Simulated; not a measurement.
Polarisabilities and homonuclear dispersion coefficients (atomic units). All-electron calculation, non-relativistic Kohn-Sham, LB94 model potential, spin-unpolarised, spherical densities, point nucleus. Program: a radial shooting solver on a logarithmic mesh with Libxc functionals. Response by self-consistent Sternheimer equations with the Hartree and adiabatic LDA kernel. For heavy and open-shell atoms this level of theory can miss by tens of per cent. "Uncoupled" leaves out the induced potential. Quadrupole and octupole values are given only where no p, d or f shell is open.

species,configuration,alpha1 (bohr^3),"alpha1, uncoupled",C6,recommended alpha1
Cr,[Ar] 3d5 4s1,53.11,82.29,386.6,83 +/- 12
O+,[He] 2s2 2p3,2.496,3.382,4.954,-
Zr,[Kr] 4d2 5s2,98.35,194.4,1242,112 +/- 13
Tc3+,[Kr] 4d4,5.248,7.679,24.00,-
Ni+,[Ar] 3d9,6.373,8.486,21.47,-
Zr+,[Kr] 4d2 5s1,46.48,73.01,355.5,-
Al,[Ne] 3s2 3p1,55.51,83.46,461.9,57.8 +/- 1
Se,[Ar] 3d10 4s2 4p4,24.88,37.63,202.0,28.9 +/- 1

Recommended values: Schwerdtfeger and Nagle, table of static dipole polarisabilities (2023 update), measured or computed.

Beside tabulated values, note that relativity, absent from the non-relativistic runs, is large for the heavy elements, and spin-unpolarised runs miss the spin-polarisation part of the exchange energy of open shells.

Cost: 8 timed runs behind this took 0.17 to 0.65 s of wall time each (median 0.49 s), on one thread (processor not recorded).
